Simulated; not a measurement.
The curium ion Cm+, configuration [Rn] 5f7 7s2.

Method: non-relativistic Kohn-Sham, LDA (Slater exchange, VWN5 correlation), spin-unpolarised, spherical densities, point nucleus; relativity is left out, which matters for an element this heavy; computed with a radial shooting solver on a logarithmic mesh with Libxc functionals.

Energy parts (hartree):
total: -28386.1407
kinetic: 28378.5835
electron-nucleus: -67316.7838
Hartree: 11007.8233
exchange-correlation: -455.7637

Orbitals (lengths in bohr, moments of r in powers of bohr; <r^-3> diverges for s and p1/2; r(max) is where P^2 peaks; r(90%) holds 90 % of the orbital's charge):
\begin{tabular}{lrrrrr}
orbital & occ. & eigenvalue (hartree) & r(max) & <r^-3> & r(90%) \\ \hline
1s & 2 & -4031.192 & 0.01046 & - & 0.0280 \\
2s & 2 & -705.6643 & 0.05654 & - & 0.101 \\
2p & 6 & -683.9133 & 0.04372 & 32130 & 0.0894 \\
3s & 2 & -180.6035 & 0.1524 & - & 0.238 \\
3p & 6 & -169.8278 & 0.1426 & 7340 & 0.230 \\
3d & 10 & -149.6298 & 0.1109 & 1342 & 0.206 \\
4s & 2 & -46.80990 & 0.3307 & - & 0.492 \\
4p & 6 & -41.75856 & 0.3268 & 1934 & 0.495 \\
4d & 10 & -32.30076 & 0.3135 & 326.9 & 0.499 \\
4f & 14 & -19.12488 & 0.2633 & 86.23 & 0.495 \\
5s & 2 & -10.52813 & 0.6713 & - & 0.992 \\
5p & 6 & -8.51415 & 0.6893 & 482.9 & 1.04 \\
5d & 10 & -4.95984 & 0.7338 & 68.81 & 1.17 \\
5f & 7 & -0.85767 & 0.8763 & 9.956 & 1.75 \\
6s & 2 & -1.76299 & 1.432 & - & 2.23 \\
6p & 6 & -1.19543 & 1.565 & 76.42 & 2.53 \\
7s & 2 & -0.34310 & 3.541 & - & 5.62 \\
\end{tabular}

The highest occupied level is 7s at -9.336 eV. The density falls to 0.001 e/bohr^3 at r = 5.14 bohr. Virial ratio -V/T = 2.00027.

The calculation behind this took 0.15 s of wall time on one thread (processor not recorded).
